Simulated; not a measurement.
Consider the formal exchange of groups at the Al–C bond: `[F][AlH][CH2]S` + `COB(O)F` → `O[B](F)[AlH][F]` + `COCS`.

Gas-phase electronic energies from the program, PBE0-D4/def2-TZVP geometries. CBS: MP2 limit from def2 TZ/QZ plus the TZ coupled-cluster correction, frozen cores. This one scheme is used for every species. Functionals use def2-TZVPP. B3LYP here is the variant with VWN-RPA as its local correlation; programs differ in this. One conformer a species, not always the lowest.

| level | ΔE (kJ/mol) | difference from CCSD(T)/CBS |
| --- | --- | --- |
| PBE-D4 | 194.2 | -24.2 |
| r2SCAN-D4 | 215.4 | -3.0 |
| PBE0-D4 | 208.8 | -9.6 |
| B3LYP-D4 | 212.1 | -6.3 |
| ωB97X-V | 209.6 | -8.8 |
| ωB97M-V | 218.9 | 0.5 |
| B2PLYP | 217.5 | -0.9 |
| PBE | 194.4 | -24.0 |
| r2SCAN | 215.5 | -2.9 |
| PBE0 | 209.0 | -9.4 |
| B3LYP | 212.3 | -6.1 |
| HF/def2-TZVPP | 235.1 | 16.7 |
| MP2/def2-TZVPP | 225.7 | 7.3 |
| SCS-MP2/def2-TZVPP | 221.5 | 3.1 |
| CCSD/def2-TZVPP | 221.0 | 2.6 |
| CCSD(T)/def2-TZVPP | 216.4 | -2.0 |
| HF/def2-QZVPP | 235.8 | 17.4 |
| MP2/def2-QZVPP | 227.0 | 8.6 |
| SCS-MP2/def2-QZVPP | 223.3 | 4.9 |
| HF/CBS(def2) | 235.9 | 17.5 |
| MP2/CBS(def2) | 227.6 | 9.2 |
| CCSD/CBS(def2) | 223.0 | 4.6 |
| CCSD(T)/CBS | 218.4 | 0 |

Largest T1 diagnostic among the species: 0.014.

From PBE to PBE0 (25 % exact exchange), in def2-TZVPP and without D4, ΔE moves by +14.6 kJ/mol. In def2-TZVPP, CCSD(T) changes the Hartree–Fock value by −18.7 kJ/mol (the triples alone add −4.6 kJ/mol) and MP2 changes it by −9.4 kJ/mol.

CCSD(T)/CBS has its own doubt, a few kJ/mol and more with outer-core shells, so smaller differences from it don't rank the levels.

Wall-clock times of runs on species here (7 to 10 atoms): PBE-D4/def2-TZVPP single point (4 runs), 1 to 4.3 s each; wB97X-V/def2-TZVPP single point (4 runs), 2.9 to 13 s each; MP2/def2-QZVPP single point (3 runs), 6 to 39 s each; PBE0-D4/def2-TZVP vibrational analysis (3 runs), 39 s to 2.7 min each. They ran on 2 threads of various AMD EPYC and Arm Neoverse processors (where recorded). Some hosts were shared with other jobs. The program was a development build.
